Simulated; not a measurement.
**Molecular dynamics of LiSO2F**

Input:

```yaml
accuracy: low
crystal:
  lattice:
    - [7.368063, 0.0, 0.0]
    - [0.0, 7.368063, 0.0]
    - [0.0, 0.0, 7.368063]
  atoms:
    - { symbol: Li, position: [1.17115011, 0.72500069, 0.11512172] }
    - { symbol: F, position: [0.99165876, 0.67705372, -0.04746376] }
    - { symbol: Li, position: [0.83535597, 0.51145506, 0.02235564] }
    - { symbol: F, position: [0.64401641, 0.61238164, 0.15595791] }
    - { symbol: Li, position: [0.21177531, 0.45568411, 0.494136] }
    - { symbol: F, position: [0.134535, 0.6211775, 0.34154373] }
    - { symbol: Li, position: [0.43864637, -0.07492651, 0.45160755] }
    - { symbol: F, position: [0.45191671, 0.13423864, 0.56351043] }
    - { symbol: S, position: [0.39208784, 0.25196167, 0.79983402] }
    - { symbol: O, position: [0.3308782, 0.42414099, 0.71863977] }
    - { symbol: O, position: [0.24622403, 0.13620359, 0.86718701] }
    - { symbol: S, position: [0.9379778, 0.70397683, 0.62387898] }
    - { symbol: O, position: [0.91791716, 0.90231154, 0.61081853] }
    - { symbol: O, position: [0.76165939, 0.60854016, 0.60553888] }
    - { symbol: S, position: [0.84910468, 0.25757661, 0.6576043] }
    - { symbol: O, position: [1.00971703, 0.29328855, 0.54598818] }
    - { symbol: O, position: [0.8722882, 0.29995204, 0.85054984] }
    - { symbol: S, position: [0.55272902, 0.82793943, 0.06513935] }
    - { symbol: O, position: [0.46549998, 0.75936517, -0.09869777] }
    - { symbol: O, position: [0.41409021, 0.86267558, 0.2108728] }
basis:
  ecutwfc: 420.0
kpoints:
  mp_grid: { grid: [1, 1, 1] }
hamiltonian:
  xc: pbesol
scf:
  occupations: { method: fermi_dirac, width: 0.05 }
  lower_state_search: "off"
md:
  timestep: 1
  n_steps: 180
  ensemble: nvt_langevin
  temperature: 1000.0
  initial_velocities: maxwell_boltzmann
  seed: 243910
  friction: 0.02
```

Run as:

```bash
$ dft run input.yaml --threads 1 --pin off --max-ram 3072MiB --backend cpu --events-out ev --progress --plain --runs-dir out
```

It starts from a partly relaxed structure (largest force component 1.02 eV/Å).

Output, in part (step lines):

```
md step     0: t =     0.00 fs  T =   950.0 K  F+E_penalty+E_count = -12041.99346433 eV  E_kin = 2.455940 eV  (12 SCF iters)
md step     1: t =     1.00 fs  T =   922.2 K  F+E_penalty+E_count = -12041.96314654 eV  E_kin = 2.384112 eV  (10 SCF iters)
md step     2: t =     2.00 fs  T =   872.7 K  F+E_penalty+E_count = -12041.89957747 eV  E_kin = 2.256162 eV  (10 SCF iters)
md step     3: t =     3.00 fs  T =   869.7 K  F+E_penalty+E_count = -12041.80464229 eV  E_kin = 2.248453 eV  (10 SCF iters)
md step     4: t =     4.00 fs  T =   949.6 K  F+E_penalty+E_count = -12041.68403122 eV  E_kin = 2.455007 eV  (10 SCF iters)
md step     5: t =     5.00 fs  T =   899.8 K  F+E_penalty+E_count = -12041.56266777 eV  E_kin = 2.326127 eV  (8 SCF iters)
md step     6: t =     6.00 fs  T =   835.9 K  F+E_penalty+E_count = -12041.45524545 eV  E_kin = 2.161072 eV  (7 SCF iters)
md step     7: t =     7.00 fs  T =   717.4 K  F+E_penalty+E_count = -12041.36393975 eV  E_kin = 1.854704 eV  (8 SCF iters)
[... lines left out ...]
md step   180: t =   180.00 fs  T =  1563.3 K  F+E_penalty+E_count = -12040.43329375 eV  E_kin = 4.041335 eV  (10 SCF iters)
```

The steps, from the saved trajectory:

```tsv
time (fs)	T (K)	potential energy less start (eV)
0.0	950	0.000
6.0	836	0.538
12.0	750	0.791
18.0	696	1.273
24.0	678	1.406
30.0	1039	0.916
36.0	758	1.575
42.0	855	1.750
48.0	1044	1.502
54.0	892	2.146
60.0	1342	1.667
66.0	1183	1.889
72.0	979	1.947
78.0	1060	1.588
84.0	895	1.909
90.0	899	1.635
96.0	869	1.636
102.0	717	1.961
108.0	874	1.811
114.0	1059	1.871
120.0	1136	1.824
126.0	932	2.138
132.0	1242	1.732
138.0	839	2.317
144.0	1174	1.993
150.0	1430	1.712
156.0	1438	1.720
162.0	1460	1.675
168.0	1059	1.964
174.0	1381	1.216
180.0	1563	1.560
```

The run went to its last step. The mean temperature of the second half is 13 % above the set value. A run of 0.18 ps of so small a system gives no equilibrium averages. Limits of this set-up: coarse k mesh, low accuracy level.

Mean squared displacements from the first frame to the last, about the centre of mass: Li 1.28 Å², F 0.73 Å², S 0.34 Å², O 0.64 Å².

Last frame:

```xyz
20
Lattice="7.3681 0.0000 0.0000 0.0000 7.3681 0.0000 0.0000 0.0000 7.3681" Properties=species:S:1:pos:R:3
Li 8.691 4.502 0.540
F 7.165 4.579 -0.452
Li 6.241 3.019 0.679
F 4.827 4.803 0.494
Li 1.653 2.568 2.973
F 0.967 3.792 1.988
Li 3.635 -2.195 4.350
F 2.253 0.736 4.204
S 3.039 1.638 5.276
O 2.793 2.935 4.632
O 2.194 1.387 6.543
S 6.923 5.343 5.065
O 6.726 6.719 5.337
O 5.575 4.765 4.766
S 6.353 1.616 5.265
O 7.212 2.224 4.277
O 6.788 1.612 6.741
S 3.621 6.064 1.077
O 2.568 5.660 0.123
O 3.572 5.473 2.372
```

Time of the run: 8.2 min on 1 thread of Intel(R) Xeon(R) Platinum 8259CL CPU @ 2.50GHz (Skylake/Cascade Lake), on a shared host, peak memory 0.52 GiB.
